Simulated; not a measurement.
Valence configurations of neutral californium (all share [Rn]). All-electron calculation, Dirac Kohn-Sham, LDA (Slater exchange, Perdew-Wang correlation), spin-unpolarised, spherical densities, finite nucleus; open shells fill j = l - 1/2 first; Fermi nuclear charge, rms radius 5.84 fm (estimated from 0.836 A^(1/3) + 0.57 fm). Program: a radial shooting solver on a logarithmic mesh with Libxc functionals. Energies are relative to 5f10 7s2; eigenvalues in eV.

valence              E (eV)  e(5f5/2)  e(5f7/2)  e(6d3/2)  e(7p1/2)  e(7s1/2)
5f10 7s2              0.000    -4.856    -3.249         -         -    -4.174
5f10.5 7s1.5          0.880    -2.724    -1.169         -         -    -3.708
5f9.5 6d0.5 7s2       1.349    -6.814    -5.156    -1.766         -    -4.506
5f9.5 7s2 7p0.5       1.518    -7.916    -6.254         -    -1.968    -5.045
5f10 7s1 7p1          2.831    -6.107    -4.495         -    -2.017    -4.932
5f10 6d1 7s1          2.974    -4.379    -2.775    -1.062         -    -4.063
5f9.5 6d1 7s1 7p0.5   4.176    -6.997    -5.340    -2.003    -1.827    -4.742
5f10 7p2              5.830    -7.229    -5.614         -    -2.492         -
5f9 7s1 7p2           7.798   -12.208   -10.491         -    -2.919    -6.474

NIST lists [Rn] 5f10 7s2 as the ground configuration; this level of theory agrees among the configurations tried. The energies are those of spherical spin-averaged densities, not of single terms. No valid solution was reached for [Rn] 5f11 7s1.

Cost: 10 timed runs behind this (1 unconverged or failed) lasted 0.28 to 2.5 s of wall time each (median 0.3 s), on one thread (processor not recorded).
